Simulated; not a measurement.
The nickel ion Ni4+, configuration [Ar] 3d5 4p1 (not the ground configuration). Method: scalar-relativistic Kohn-Sham, r2SCAN, spin-unpolarised, spherical densities, finite nucleus; meta-GGA in the generalised Kohn-Sham scheme; Fermi nuclear charge, rms radius 3.7757 fm; computed with a radial shooting solver on a logarithmic mesh with Libxc functionals.

Radial electron density D(r) = 4 pi r^2 rho(r):

```
   r/bohr * D(r) (the largest magnitude, 38.6, reaches the edge; | marks zero)
 0.003914 |   *
 0.004485 |    *
 0.005097 |     *
 0.005793 |      *
 0.006637 |        *
 0.007543 |          *
 0.008642 |            *
 0.009822 |               *
  0.01116 |                  *
  0.01279 |                      *
  0.01454 |                         *
  0.01652 |                             *
  0.01893 |                                  *
  0.02151 |                                      *
  0.02465 |                                         *
  0.02801 |                                            *
  0.03184 |                                              *
  0.03648 |                                                *
  0.04146 |                                               *
   0.0475 |                                              *
  0.05398 |                                           *
  0.06135 |                                         *
  0.07029 |                                      *
  0.07989 |                                     *
   0.0908 |                                      *
    0.104 |                                         *
   0.1182 |                                             *
   0.1355 |                                                  *
    0.154 |                                                     *
    0.175 |                                                      *
   0.2005 |                                                   *
   0.2278 |                                              *
    0.259 |                                      *
   0.2967 |                             *
   0.3372 |                        *
   0.3863 |                     *
   0.4391 |                      *
    0.499 |                        *
   0.5717 |                           *
   0.6498 |                           *
   0.7444 |                        *
   0.8461 |                   *
   0.9616 |              *
    1.102 |         *
    1.252 |     *
    1.423 |  *
     1.63 | *
    1.853 |*
    2.123 |*
    2.413 |*
    2.743 *
    3.142 *
    3.571 *
    4.059 *
     4.65 *
    5.285 *
    6.055 *
```

D(r) has 3 maxima, at r = 0.0377, 0.171, 0.609 bohr, and minima at 0.0812, 0.396 bohr, inside which lie 2.10, 10.71 electrons.

The calculation behind this took 0.1 s on one thread (processor not recorded).
